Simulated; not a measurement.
# Telling isomers of C2H7GeN apart by their spectra

These gas-phase data were calculated for one isomer of C2H7GeN at B3LYP-D3(BJ)/def2-SVP (harmonic, unscaled wavenumbers; equilibrium rotational constants with average atomic masses):

```
rotational constants            : 9.491, 4.315, 3.234 GHz
all wavenumbers above 1500 cm⁻¹ : 3590, 3151, 3087, 3008, 2971, 2105, 2062, 1508
```

Candidates:

(1) `C1[CH2][GeH2][NH]1`, a singlet
(2) `C=[CH][GeH2][NH2]`, a singlet
(3) `C=[N][GeH2][CH3]`, a singlet

**Question.** Which structure fits?

**Answer.** Candidate (1). The band at 3590 cm⁻¹ lies where the N–H stretch is expected; (3) has no mode between 3250 and 3800 cm⁻¹. 1 mode lies between 3250 and 3800 cm⁻¹, one for each N–H bond, while (2) has 2.

The same quantities for all candidates:

```tsv
	rotational constants (GHz)	wavenumbers above 1500 cm⁻¹	E above the lowest, B3LYP-D3(BJ)/def2-SVP (kcal/mol)
(1)	9.491, 4.315, 3.234	3590, 3151, 3087, 3008, 2971, 2105, 2062, 1508	5.6
(2)	11.11, 2.81, 2.472	3609, 3518, 3198, 3141, 3109, 2123, 2061, 1669, 1551	0.3
(3)	10.6, 2.999, 2.587	3149, 3144, 3044, 3032, 2929, 2131, 2062, 1748	0.0
```

Each candidate is one conformer. Programs: an electronic-structure code.

Cost: 6 timed runs behind this (inputs of 11 atoms) took 25 s to 2.6 min of wall time each (median 96 s), on 2 threads of Intel Xeon. Launch command: `dft run input.yaml --threads 2 --pin off --max-ram 4350MiB --events-out events.jsonl --progress --plain --runs-dir runs`. The hosts were shared with other jobs. The program was a development build.
